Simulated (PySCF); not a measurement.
The same groups moved round the core (butadiene amino+boryl). Gas-phase values, no solvent. One relaxed conformer stands for each flexible species; it need not be the lowest. Strings in code marks are SMILES.

The HOMO–LUMO gap from two functionals at the same geometries (PBE0-D4/def2-TZVP), both in PySCF: PBE-D3(BJ)/def2-TZVP and B3LYP-D3(BJ)/def2-TZVP. B3LYP has the VWN-RPA correlation part, as in Gaussian. 

| species | PBE-D3(BJ)/def2-TZVP (eV) | B3LYP-D3(BJ)/def2-TZVP (eV) |
|---|---|---|
| `BC(=C)C(=C)N` | 2.22 | 3.78 |
| `B/C(C=C)=C\N` | 2.55 | 3.96 |
| `B/C(N)=C/C=C` | 2.08 | 3.46 |
| `B/C(N)=C\C=C` | 1.93 | 3.30 |
| `B/C=C/C(=C)N` | 2.41 | 3.89 |
| `B/C=C/C=C\N` | 2.63 | 3.95 |

Over these rows, drawn at random from the members with no instability flagged (it was tested for open shells, ions and some series alone), PBE minus B3LYP-D3(BJ): mean -1.42 eV, from -1.55 eV to -1.31 eV.
